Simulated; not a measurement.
Og I, configuration [Rn] 5f14 6d10 7s2 7p6 (a chosen configuration; the ground configuration is not known).

Method: Dirac Kohn-Sham, PBE, spin-unpolarised, spherical densities, finite nucleus; Fermi nuclear charge, rms radius 6.14 fm (estimated from 0.836 A^(1/3) + 0.57 fm); computed with a radial shooting solver on a logarithmic mesh with Libxc functionals.

Energy parts (eV):
part                       energy
total                 -1492336.72
kinetic                2280796.73
electron-nucleus      -4271390.12
Hartree                 519632.33
exchange-correlation    -21375.67

Orbitals (lengths in bohr, moments of r in powers of bohr):
orbital,occ.,eigenvalue (eV),<r^2>
1s1/2,2,-221553.1,0.0001158
2s1/2,2,-46272.02,0.001625
2p1/2,2,-45389.36,0.001007
2p3/2,4,-30614.74,0.002154
3s1/2,2,-12565.55,0.01091
3p1/2,2,-12072.57,0.009370
3p3/2,4,-8466.440,0.01536
3d3/2,4,-7633.820,0.01116
3d5/2,6,-7064.146,0.01265
4s1/2,2,-3698.436,0.04907
4p1/2,2,-3442.598,0.04700
4p3/2,4,-2396.704,0.07065
4d3/2,4,-1986.457,0.06639
4d5/2,6,-1828.632,0.07288
4f5/2,6,-1292.782,0.06123
4f7/2,8,-1245.552,0.06403
5s1/2,2,-1021.462,0.1863
5p1/2,2,-901.5840,0.1904
5p3/2,4,-590.3730,0.2804
5d3/2,4,-412.6060,0.3086
5d5/2,6,-370.4956,0.3382
6s1/2,2,-218.1422,0.7231
6p1/2,2,-170.9634,0.7974
5f5/2,6,-157.1090,0.4236
5f7/2,8,-147.3183,0.4434
6p3/2,4,-96.5754,1.243
6d3/2,4,-39.1676,1.802
6d5/2,6,-32.2196,2.046
7s1/2,2,-26.9881,3.656
7p1/2,2,-14.6305,4.938
7p3/2,4,-5.4939,10.15

The highest occupied level is 7p3/2 at -5.494 eV. The electron density at the nucleus is 6.103e+07 e/bohr^3.

The calculation behind this took 0.31 s of wall time on one thread (processor not recorded).
